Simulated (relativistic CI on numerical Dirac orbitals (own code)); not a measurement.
Energy levels of Rg LXV

Calculated at this level of theory: Dirac-Coulomb-Breit CI, separate exchange-only KLI orbitals for each configuration, a model potential for QED, unscaled Slater integrals (own radial code, finite nucleus).

Configurations in the expansion (outside the closed core [Ar] 3d10): 4s²4p⁶4d¹⁰4f, 4s²4p⁶4d⁹4f², 4s²4p⁵4d¹⁰4f², 4s²4p⁶4d¹⁰5s, 4s²4p⁶4d¹⁰5p, 4s4p⁶4d¹⁰4f², 4s²4p⁶4d⁹4f5s, 4s²4p⁶4d¹⁰5d, 4s²4p⁶4d⁹4f5p, 4s²4p⁶4d¹⁰5f, 4s²4p⁶4d¹⁰5g, 4s²4p⁵4d¹⁰4f5s, 4s²4p⁶4d¹⁰6s, 4s²4p⁶4d⁹4f5f, 4s²4p⁶4d¹⁰6p, 4s²4p⁶4d¹⁰6d, 4s²4p⁶4d¹⁰6f, 4s4p⁶4d¹⁰5s², 4s²4p⁶4d¹⁰7s, 4s²4p⁶4d¹⁰7p, 4s4p⁶4d¹⁰4f5p, 4s²4p⁶4d¹⁰8s, 4s4p⁶4d¹⁰5s5d, 4p⁶4d¹⁰4f³, 4p⁶4d⁹4f⁴, 4p⁵4d¹⁰4f⁴, 4p⁶4d⁹4f³5s. Double excitations out of closed p, d and f shells are left out; levels of such configurations are missing from the list, as are those of other unlisted configurations, and high levels can miss mixing partners. These lack a partner that the ground configuration has and come out too high: 4s²4p⁶4d⁹4f5p, 4s²4p⁵4d¹⁰4f5s, 4s²4p⁶4d⁹4f5f.

The lowest level is 4s²4p⁶4d¹⁰4f ²F°5/2, with 100 % of that term; Hund's rules for 4s²4p⁶4d¹⁰4f give ²F° with J = 5/2, in agreement.

| No. | Configuration | Term | J | E (eV) | % | Next component (%) | Lifetime (s) | jj configuration (%) |
| --- | --- | --- | --- | --- | --- | --- | --- | --- |
| 1 | 4s²4p⁶4d¹⁰4f | ²F° | 5/2 | 0.000 | 100 |  |  | 4f5/2 (100) |
| 2 | 4s²4p⁶4d¹⁰4f | ²F° | 7/2 | 44.493 | 100 |  | 1.89e-06 | 4f7/2 (100) |
| 3 | 4s²4p⁶4d⁹4f² | ⁴F | 5/2 | 379.249 | 33 | 32 ⁴G | 5.32e-10 | 4d5/2^5 4f5/2^2 (99) |
| 4 | 4s²4p⁶4d⁹4f² | ⁴F | 3/2 | 379.943 | 83 | 13 ²D | 8.89e-11 | 4d5/2^5 4f5/2^2 (96) |
| 5 | 4s²4p⁶4d⁹4f² | ⁴G | 7/2 | 383.966 | 33 | 24 ²F | 1.06e-10 | 4d5/2^5 4f5/2^2 (97) |
| 6 | 4s²4p⁶4d⁹4f² | ²K | 13/2 | 385.760 | 45 | 30 ⁴K | 1.27e+01 | 4d5/2^5 4f5/2^2 (100) |
| 7 | 4s²4p⁶4d⁹4f² | ⁴H | 9/2 | 388.627 | 30 | 24 ²G | 1.57e-08 | 4d5/2^5 4f5/2^2 (99) |
| 8 | 4s²4p⁶4d⁹4f² | ²D | 5/2 | 390.816 | 25 | 23 ⁴F | 2.45e-10 | 4d5/2^5 4f5/2^2 (97) |
| 9 | 4s²4p⁶4d⁹4f² | ⁴I | 11/2 | 390.839 | 30 | 29 ²I | 1.78e-03 | 4d5/2^5 4f5/2^2 (100) |
| 10 | 4s²4p⁶4d⁹4f² | ⁴G | 7/2 | 395.741 | 29 | 25 ²F | 1.23e-08 | 4d5/2^5 4f5/2^2 (98) |
| 11 | 4s²4p⁶4d⁹4f² | ⁴D | 3/2 | 395.815 | 32 | 19 ²P | 1.12e-07 | 4d5/2^5 4f5/2^2 (97) |
| 12 | 4s²4p⁶4d⁹4f² | ⁴P | 1/2 | 399.208 | 52 | 19 ⁴D | 1.09e-04 | 4d5/2^5 4f5/2^2 (96) |
| 13 | 4s²4p⁶4d⁹4f² | ²H | 9/2 | 399.893 | 30 | 27 ²G | 1.83e-08 | 4d5/2^5 4f5/2^2 (99) |
| 14 | 4s²4p⁶4d⁹4f² | ²D | 5/2 | 415.119 | 33 | 20 ⁴D | 1.11e-09 | 4d5/2^5 4f5/2^2 (96) |
| 15 | 4s²4p⁶4d⁹4f² | ⁴F | 7/2 | 421.881 | 40 | 24 ⁴D | 1.25e-07 | 4d5/2^5 4f5/2 4f7/2 (99) |
| 16 | 4s²4p⁶4d⁹4f² | ⁴K | 15/2 | 425.880 | 69 | 25 ²K | 1.40e-06 | 4d5/2^5 4f5/2 4f7/2 (100) |
| 17 | 4s²4p⁶4d⁹4f² | ⁴G | 9/2 | 426.418 | 40 | 40 ⁴F | 6.11e-11 | 4d5/2^5 4f5/2 4f7/2 (97) |
| 18 | 4s²4p⁶4d⁹4f² | ⁴F | 5/2 | 427.141 | 47 | 36 ²F | 4.31e-11 | 4d5/2^5 4f5/2 4f7/2 (97) |
| 19 | 4s²4p⁶4d⁹4f² | ⁴H | 11/2 | 429.129 | 51 | 29 ⁴G | 1.93e-06 | 4d5/2^5 4f5/2 4f7/2 (99) |
| 20 | 4s²4p⁶4d⁹4f² | ²G | 7/2 | 430.061 | 39 | 31 ⁴D | 8.56e-11 | 4d5/2^5 4f5/2 4f7/2 (98) |
| 21 | 4s²4p⁶4d⁹4f² | ⁴H | 13/2 | 430.745 | 36 | 34 ²I | 3.06e-06 | 4d5/2^5 4f5/2 4f7/2 (99) |
| 22 | 4s²4p⁶4d⁹4f² | ²H | 9/2 | 433.197 | 46 | 31 ²G | 2.35e-09 | 4d5/2^5 4f5/2 4f7/2 (99) |
| 23 | 4s²4p⁶4d⁹4f² | ²L | 17/2 | 433.660 | 75 | 25 ⁴K | 6.64e-04 | 4d5/2^5 4f5/2 4f7/2 (98) |
| 24 | 4s²4p⁶4d⁹4f² | ⁴D | 5/2 | 433.943 | 32 | 31 ²F | 2.51e-10 | 4d5/2^5 4f5/2 4f7/2 (98) |
| 25 | 4s²4p⁶4d⁹4f² | ⁴I | 13/2 | 434.309 | 41 | 27 ²K | 1.30e-06 | 4d5/2^5 4f5/2 4f7/2 (100) |
| 26 | 4s²4p⁶4d⁹4f² | ²H | 11/2 | 435.143 | 36 | 27 ²I | 2.02e-06 | 4d5/2^5 4f5/2 4f7/2 (100) |
| 27 | 4s²4p⁶4d⁹4f² | ²D | 3/2 | 435.310 | 55 | 18 ²P | 1.64e-10 | 4d5/2^5 4f5/2 4f7/2 (98) |
| 28 | 4s²4p⁶4d⁹4f² | ⁴G | 9/2 | 435.399 | 53 | 21 ²H | 5.93e-09 | 4d5/2^5 4f5/2 4f7/2 (99) |
| 29 | 4s²4p⁶4d⁹4f² | ²G | 7/2 | 435.581 | 26 | 25 ²F | 1.63e-10 | 4d5/2^5 4f5/2 4f7/2 (98) |
| 30 | 4s²4p⁶4d⁹4f² | ⁴D | 1/2 | 437.279 | 45 | 44 ²P | 7.39e-07 | 4d5/2^5 4f5/2 4f7/2 (99) |
| 31 | 4s²4p⁶4d⁹4f² | ⁴P | 3/2 | 441.115 | 44 | 32 ²D | 5.60e-11 | 4d5/2^5 4f5/2 4f7/2 (98) |
| 32 | 4s²4p⁶4d⁹4f² | ⁴H | 11/2 | 441.394 | 58 | 19 ²H | 1.35e-06 | 4d5/2^5 4f5/2 4f7/2 (99) |
| 33 | 4s²4p⁶4d⁹4f² | ⁴D | 7/2 | 443.854 | 34 | 30 ²G | 1.71e-10 | 4d5/2^5 4f5/2 4f7/2 (100) |
| 34 | 4s²4p⁶4d⁹4f² | ²H | 9/2 | 444.274 | 45 | 34 ²G | 1.03e-08 | 4d5/2^5 4f5/2 4f7/2 (98) |
| 35 | 4s²4p⁶4d⁹4f² | ²D | 5/2 | 447.870 | 35 | 19 ⁴F | 5.39e-11 | 4d5/2^5 4f5/2 4f7/2 (95) |
| 36 | 4s²4p⁶4d⁹4f² | ²K | 15/2 | 448.554 | 63 | 25 ⁴I | 4.73e-05 | 4d5/2^5 4f5/2 4f7/2 (96) |
| 37 | 4s²4p⁶4d⁹4f² | ⁴F | 9/2 | 449.232 | 41 | 29 ²G | 4.08e-09 | 4d5/2^5 4f5/2 4f7/2 (99) |
| 38 | 4s²4p⁶4d⁹4f² | ²I | 13/2 | 450.608 | 57 | 21 ⁴H | 1.74e-05 | 4d5/2^5 4f5/2 4f7/2 (96) |
| 39 | 4s²4p⁶4d⁹4f² | ²H | 11/2 | 451.479 | 51 | 36 ²I | 8.67e-06 | 4d5/2^5 4f5/2 4f7/2 (97) |
| 40 | 4s²4p⁶4d⁹4f² | ⁴F | 7/2 | 452.658 | 54 | 31 ²F | 3.60e-10 | 4d5/2^5 4f5/2 4f7/2 (98) |
| 41 | 4s²4p⁶4d⁹4f² | ²P | 1/2 | 453.064 | 45 | 33 ⁴P | 1.31e-06 | 4d5/2^5 4f5/2 4f7/2 (94) |
| 42 | 4s²4p⁶4d⁹4f² | ²P | 3/2 | 454.128 | 33 | 23 ⁴P | 2.14e-09 | 4d5/2^5 4f5/2 4f7/2 (98) |
| 43 | 4s²4p⁶4d⁹4f² | ⁴P | 5/2 | 455.382 | 42 | 37 ²F | 4.30e-10 | 4d5/2^5 4f5/2 4f7/2 (99) |
| 44 | 4s²4p⁶4d⁹4f² | ⁴G | 5/2 | 459.417 | 37 | 26 ²F | 6.01e-13 | 4d5/2^5 4f5/2 4f7/2 (83) |
| 45 | 4s²4p⁶4d⁹4f² | ²D | 3/2 | 469.016 | 38 | 28 ⁴F | 4.40e-13 | 4d5/2^5 4f5/2 4f7/2 (80) |
| 46 | 4s²4p⁶4d⁹4f² | ²G | 7/2 | 469.654 | 52 | 28 ⁴H | 3.49e-13 | 4d5/2^5 4f5/2 4f7/2 (83) |
| 47 | 4s²4p⁶4d⁹4f² | ⁴K | 17/2 | 470.033 | 75 | 25 ²L | 1.10e-06 | 4d5/2^5 4f7/2^2 (98) |
| 48 | 4s²4p⁶4d⁹4f² | ²F | 7/2 | 473.763 | 53 | 18 ²G | 4.70e-11 | 4d5/2^5 4f7/2^2 (98) |
| 49 | 4s²4p⁶4d⁹4f² | ⁴H | 13/2 | 475.575 | 55 | 40 ²I | 9.94e-07 | 4d5/2^5 4f7/2^2 (98) |
| 50 | 4s²4p⁶4d⁹4f² | ²H | 11/2 | 476.915 | 49 | 40 ⁴G | 7.25e-07 | 4d5/2^5 4f7/2^2 (99) |
| 51 | 4s²4p⁶4d⁹4f² | ²G | 9/2 | 479.897 | 52 | 31 ⁴F | 7.02e-12 | 4d5/2^5 4f7/2^2 (98) |
| 52 | 4s²4p⁶4d⁹4f² | ⁴I | 15/2 | 480.054 | 55 | 38 ²K | 9.93e-07 | 4d5/2^5 4f7/2^2 (96) |
| 53 | 4s²4p⁶4d⁹4f² | ²H | 11/2 | 481.556 | 45 | 37 ⁴G | 7.82e-07 | 4d5/2^5 4f7/2^2 (97) |
| 54 | 4s²4p⁶4d⁹4f² | ²P | 3/2 | 482.328 | 43 | 35 ²D | 4.28e-11 | 4d5/2^5 4f7/2^2 (98) |
| 55 | 4s²4p⁶4d⁹4f² | ²D | 5/2 | 483.254 | 47 | 26 ²F | 9.11e-11 | 4d5/2^5 4f7/2^2 (98) |
| 56 | 4s²4p⁶4d⁹4f² | ⁴H | 13/2 | 490.886 | 48 | 41 ²I | 7.97e-07 | 4d5/2^5 4f7/2^2 (97) |
| 57 | 4s²4p⁶4d⁹4f² | ²F | 7/2 | 493.142 | 51 | 22 ⁴D | 1.80e-10 | 4d5/2^5 4f7/2^2 (98) |
| 58 | 4s²4p⁶4d⁹4f² | ²G | 9/2 | 493.881 | 45 | 40 ⁴F | 1.00e-11 | 4d5/2^5 4f7/2^2 (98) |
| 59 | 4s²4p⁶4d⁹4f² | ²P | 1/2 | 497.847 | 55 | 26 ²S | 7.79e-07 | 4d5/2^5 4f7/2^2 (98) |
| 60 | 4s²4p⁶4d⁹4f² | ²P | 3/2 | 499.556 | 43 | 34 ²D | 1.26e-09 | 4d5/2^5 4f7/2^2 (98) |
| 61 | 4s²4p⁶4d⁹4f² | ²H | 9/2 | 501.365 | 30 | 30 ⁴F | 8.07e-13 | 4d5/2^5 4f7/2^2 (88) |
| 62 | 4s²4p⁶4d⁹4f² | ⁴F | 7/2 | 507.906 | 23 | 22 ²F | 4.73e-13 | 4d5/2^5 4f7/2^2 (79) |
| 63 | 4s²4p⁶4d⁹4f² | ²D | 5/2 | 509.791 | 42 | 24 ⁴P | 1.43e-12 | 4d5/2^5 4f7/2^2 (93) |
| 64 | 4s²4p⁶4d⁹4f² | ²D | 5/2 | 512.600 | 51 | 19 ⁴D | 7.15e-13 | 4d5/2^5 4f7/2^2 (87) |
| 65 | 4s²4p⁶4d⁹4f² | ⁴K | 11/2 | 524.321 | 64 | 31 ²I | 4.55e-08 | 4d3/2^3 4d5/2^6 4f5/2^2 (99) |
| 66 | 4s²4p⁶4d⁹4f² | ²F | 5/2 | 530.875 | 49 | 31 ⁴G | 8.70e-11 | 4d3/2^3 4d5/2^6 4f5/2^2 (99) |
| 67 | 4s²4p⁶4d⁹4f² | ⁴I | 9/2 | 533.026 | 47 | 41 ²H | 1.05e-10 | 4d3/2^3 4d5/2^6 4f5/2^2 (99) |
| 68 | 4s²4p⁶4d⁹4f² | ⁴H | 7/2 | 537.712 | 49 | 43 ²G | 1.21e-12 | 4d3/2^3 4d5/2^6 4f5/2^2 (96) |
| 69 | 4s²4p⁶4d⁹4f² | ²P | 1/2 | 540.685 | 57 | 23 ⁴D | 4.32e-08 | 4d3/2^3 4d5/2^6 4f5/2^2 (97) |
| 70 | 4s²4p⁶4d⁹4f² | ²D | 3/2 | 558.863 | 45 | 34 ⁴F | 3.98e-11 | 4d3/2^3 4d5/2^6 4f5/2^2 (94) |

Energies count from the lowest computed level; ° marks odd parity; lifetimes are radiative, by E1, M1, E2, M2, E3 decay to levels of this space only. Filled j subshells are mostly left out of the jj labels.

The mean weight of the leading LS term, summed over parents, in these 70 levels is 47 %, and that of the leading jj configuration (from the same eigenvectors) 97 %, so jj coupling describes them better and the LS labels are nominal.

At this charge energies of transitions that change n are usually good to better than 1 %, and those within a shell (Δn = 0) to a few per cent.

LS names give the leading component of a level, which can be under half, so a name can repeat, a term be missing and a line seem to break the LS rules.

Time and hardware: the run behind this needed 4.3 s on one thread of Intel Xeon Platinum 8375C (Ice Lake). The host was shared, so the time is rough.
